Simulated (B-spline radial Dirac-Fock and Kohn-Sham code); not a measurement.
Subshell cross sections of Hs⁺, photon energy 1000 eV

System: Hs⁺ in the configuration [Rn] 5f14 6d5 7s2 (predicted ground configuration).

Level of theory: Dirac-Hartree-Slater photoionisation with all multipoles and Dirac-Fock thresholds; a radial B-spline solver. The asymmetry parameter β is from the dipole term alone. Kinetic energies are from the vacuum level. Open shells are spread statistically over j, without multiplet splitting.

| subshell | electrons | binding (eV) | kinetic (eV) | σ (kb) | β |
| --- | --- | --- | --- | --- | --- |
| 4f5/2 | 6 | 881.3 | 118.7 | 1540 | 0.80 |
| 4f7/2 | 8 | 853.2 | 146.8 | 2090 | 0.59 |
| 5s | 2 | 679.5 | 320.5 | 20.5 | 0.09 |
| 5p1/2 | 2 | 576.5 | 423.5 | 13.8 | 0.03 |
| 5p3/2 | 4 | 414.4 | 585.6 | 83.8 | 0.32 |
| 5d3/2 | 4 | 263.2 | 736.8 | 79.4 | 0.08 |
| 5d5/2 | 6 | 239.4 | 760.6 | 133 | 0.73 |
| 5f5/2 | 6 | 62.11 | 937.9 | 163 | 0.75 |
| 5f7/2 | 8 | 57.71 | 942.3 | 212 | 0.81 |
| 6s | 2 | 126.7 | 873.3 | 5.83 | 0.55 |
| 6p1/2 | 2 | 89.91 | 910.1 | 3.29 | 0.13 |
| 6p3/2 | 4 | 58.27 | 941.7 | 16.3 | 0.63 |
| 6d3/2 | 2 | 18.94 | 981.1 | 4.54 | 0.35 |
| 6d5/2 | 3 | 17.08 | 982.9 | 6.83 | 0.95 |
| 7s | 2 | 17.54 | 982.5 | 0.789 | 0.55 |

Branching ratios of the spin-orbit partners (statistical value in brackets): 4f 1.35 (1.33), 5p 6.08 (2.00), 5d 1.67 (1.50), 5f 1.30 (1.33), 6p 4.97 (2.00), 6d 1.50 (1.50).

Run: 14 s of CPU time on 1 thread of Neoverse-N1 (shared host), peak memory 0.55 GiB.

Values without a named source are computed, but for edge energies of neutral atoms, which are taken from tables.
